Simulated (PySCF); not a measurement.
Telling isomers of C₇H₇F apart by NMR

[PySCF 2.14: shieldings: GIAO PBE0/pcSseg-1; geometry: GFN2-xTB; non-relativistic; gas phase; one averaged value for each set of equivalent atoms; one computed conformer]

Chemical shifts δ = σref − σ; TMS for 1H, 13C, all at this level. Splittings of carbon signals by F and P are missing where no couplings were computed. Where no couplings were computed, multiplicities follow the n + 1 count of equivalent neighbours, and m marks all less simple cases (inequivalent or close neighbours, rings, F or P nearby). Shifts are as computed. Against solution values, carbons near 30 ppm lie about +3 ppm off and those near 130 ppm about +5 ppm. Of 1309 compounds with measured shifts, 239 miss one by over three times the rms of a fit or turn the order of signals round; such compounds aren't used in these exercises.

(1) Tabulate the signals of `C=CC#C/C=C/CF`, `C#C[C@@H]1C(F)=C[C@H]1C` and their relative energies.

(2) What is the quickest way to tell C=CC#C/C=C/CF from C#C[C@@H]1C(F)=C[C@H]1C?

Results:

(1) 
| SMILES | carbon types | δC | δH | E rel. (kcal/mol) |
| --- | --- | --- | --- | --- |
| C=CC#C/C=C/CF | 2×C 3×CH 2×CH2 | 151.3, 137.2, 124.9, 117.8, 101.1, 98.7, 87.7 | 6.75 (m, 1H), 6.25 (m, 1H), 6.11 (m, 1H), 5.97 (m, 1H), 5.90 (m, 1H), 5.38 (m, 2H) | 0.0 |
| C#C[C@@H]1C(F)=C[C@H]1C | 2×C 4×CH 1×CH3 | 163.1, 119.3, 85.3, 79.4, 45.1, 39.2, 21.0 | 5.03 (m, 1H), 3.15 (m, 1H), 2.43 (m, 1H), 1.79 (d, 1H), 1.27 (d, 3H) | 7.6 |

Energies are electronic energies at PBE0/pcSseg-1 on these geometries, without zero-point or thermal terms, each for the one conformer computed, which needn't be the lowest.

(2) Both give the same number of carbon signals, but DEPT or the intensities differ. The first has a terminal =CH2 carbon at 137.2 ppm, the second a fully substituted alkene carbon (C) at 163.1 ppm. Their most deshielded carbons lie at 151.3 and 163.1 ppm. In the proton spectra the most deshielded non-exchanging signals are 6.75 (m, 1H) and 5.03 (m, 1H).

Of two timed runs behind this (PBE0/pcSseg-1 NMR shielding; inputs of 15 atoms), the shorter needed 44 s of wall time and the longer 50 s, on one thread of Arm Neoverse N1. The hosts were shared, so the times are rough.
